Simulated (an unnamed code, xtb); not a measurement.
One start, two levels: Pb3S3, start arrangement: pentagonal pyramid, atoms in the order Pb-S-Pb-S-Pb-S.

```xyz
6

Pb    -0.1831     1.4407    -1.6117
S     -2.0533     0.6973    -0.0673
Pb    -1.1816    -1.2126     1.3566
S      1.2273    -1.6497     0.6922
Pb     1.8444    -0.0098    -1.1423
S      0.3462     0.7339     0.7725
```
Charge 0, spin multiplicity 1.

With GFN2-xTB as run in xtb the first stationary point (minimum) lies 102.7 kcal/mol below the start; the atoms rearrange to a network that is three-dimensional, 7 bonds (2 Pb with 2 neighbours, 1 Pb with 3 neighbours, 2 S with 2 neighbours, 1 S with 3 neighbours); point group Cs.

**Question.** What does PBE0-D3(BJ)/def2-TZVP with def2 ECPs, restricted (unnamed code) give from the same start?

**Answer.** A different structure: the first stationary point (minimum) lies 94.5 kcal/mol below the start; the atoms rearrange to a network that is three-dimensional, 9 bonds (3 Pb with 3 neighbours, 1 S with 2 neighbours, 1 S with 3 neighbours, 1 S with 4 neighbours); point group C1.
Bond lengths (Å): Pb1–S2 2.668, Pb1–Pb5 3.074, Pb1–S6 2.763, S2–Pb3 2.713, S2–S6 2.106, Pb3–S4 2.455, Pb3–S6 2.938, S4–Pb5 2.577, Pb5–S6 2.933; angles (°): S2–Pb1–Pb5 85.8, S2–Pb1–S6 45.6, Pb5–Pb1–S6 60.1, Pb1–S2–Pb3 115.2, Pb1–S2–S6 69.6, Pb3–S2–S6 73.9, S2–Pb3–S4 98.6, S2–Pb3–S6 43.5, S4–Pb3–S6 94.4, Pb3–S4–Pb5 93.6, Pb1–Pb5–S4 101.7, Pb1–Pb5–S6 54.7, S4–Pb5–S6 92.0, Pb1–S6–S2 64.8 (the first ones only). Spin–orbit coupling is left out, which matters for heavy atoms. The multiplicity was held at 1; other spin states were not compared, and one may lie lower.
PBE0-D3(BJ): Another start of this set ends 42.0 kcal/mol lower at this level (three-dimensional, 8 bonds (1 Pb with 2 neighbours, 2 Pb with 3 neighbours, 1 S with 2 neighbours, 2 S with 3 neighbours); C2v). Bonds are judged by distance (1.2 times the sum of covalent radii, 1.32 for bridging hydrogen, 1.5 where pieces are held stiffly; atoms across a flat four-ring of two O, N, S or halogen bridges, and doubly bridged s-block atoms, are not joined).
